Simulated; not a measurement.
`B[SiH2]CCl` + `C/N=C\Br` → `B[SiH2]Br` + `C/N=C\CCl`  (formal exchange of groups at the Si–C bond)

Calculated with an electronic-structure code (gas phase, PBE0-D4/def2-TZVP geometries, no zero-point term in ΔE). CCSD(T)/CBS is the MP2 limit (def2-TZVPP, def2-QZVPP) plus CCSD(T) − MP2 in def2-TZVPP, frozen cores. Double bonds are as drawn, so ΔE can hold a change between cis and trans. Functionals use def2-TZVPP. B3LYP here is the variant with VWN-RPA as its local correlation; programs differ in this. For Br outer-core shells are correlated without core-valence functions, which leaves a few kJ/mol of doubt a bond. Scalar relativity is left out up to krypton. One conformer a species, not always the lowest. Close contacts that the SMILES don't draw, and that count in the energies: Cl···B 2.22 Å in `B[SiH2]CCl`.

**Question.** Is it downhill or uphill in electronic energy at CCSD(T)/CBS, and by how much? (Estimate.)

**Answer.** The calculation gave: Downhill: ΔE = -92.7 kJ/mol.

**Question.** What do these levels give: PBE0-D4, PBE0, B3LYP, SCS-MP2/def2-TZVPP, HF/def2-QZVPP, HF/CBS(def2)? (Estimate.)

**Answer.** Computed: PBE0-D4 -79.8, PBE0 -82.4, B3LYP -92.4, SCS-MP2/def2-TZVPP -94.7, HF/def2-QZVPP -152.3, HF/CBS(def2) -152.4 kJ/mol.

Largest T1 diagnostic among the species: 0.012.

In def2-TZVPP, CCSD(T) changes the Hartree–Fock value by +62.3 kJ/mol (the triples alone add +12.4 kJ/mol) and MP2 changes it by +67.0 kJ/mol. From PBE to PBE0 (25 % exact exchange), in def2-TZVPP and without D4, ΔE moves by −18.4 kJ/mol. The D4 term adds +6.0 kJ/mol with B3LYP and +2.7 kJ/mol with PBE0; it sums over pairs of atoms, weighted by their polarisabilities, and B3LYP, whose exchange is more repulsive, gets the larger term.

Wall times of runs on species here (7 to 11 atoms): PBE0-D4/def2-TZVPP single point (4 runs), 2.8 to 4.1 s each on 2 to 4 threads; MP2/def2-QZVPP single point (3 runs), 17 to 30 s each on 2 to 4 threads; PBE0-D4/def2-TZVP relaxation (4 runs), 18 to 99 s each on 2 to 4 threads; PBE0-D4/def2-TZVP vibrational analysis (2 runs), 86 s to 2.9 min each on 2 threads. They ran on various AMD EPYC and Arm Neoverse processors. The hosts were shared, and the program was a development build.
